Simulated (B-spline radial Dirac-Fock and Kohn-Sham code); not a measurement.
# Cm⁴⁷⁺: scattering cross sections and density moments

System: the Cm⁴⁷⁺ ion, configuration [Kr] 4d10 4f3.

Method: Dirac-Fock densities. Computed with a radial atomic solver.

```
Sum of ⟨r⟩                          : 9.120 bohr
Sum of ⟨r²⟩                         : 2.542 bohr²
Sum of ⟨1/r⟩                        : 771.78 per bohr
Langevin diamagnetic susceptibility : -2.01 × 10⁻⁶ cm³/mol
Lamb shielding (α²/3)Σ⟨1/r⟩         : 13700 ppm
```

Coherent scattering is the Thomson cross section weighted by f₀², without anomalous dispersion; incoherent scattering is Klein-Nishina weighted by S. The Lamb formula is the non-relativistic shielding expression. Electron correlation is left out. A dash stands where the photon energy is too low for the impulse approximation behind that column.

| hν (keV) | coherent (b) | incoherent (b) | incoherent per electron (b) |
| --- | --- | --- | --- |
| 1 | 1593 | – | – |
| 2 | 1582 | – | – |
| 20 | 790.3 | 6.495 | 0.133 |
| 30 | 508.9 | 9.703 | 0.198 |
| 50 | 268.3 | 13.70 | 0.280 |
| 100 | 93.59 | 16.94 | 0.346 |
| 200 | 29.17 | 16.86 | 0.344 |
| 1000 | 1.494 | 10.10 | 0.206 |

Incoherent scattering overtakes coherent scattering between 200 and 1000 keV.
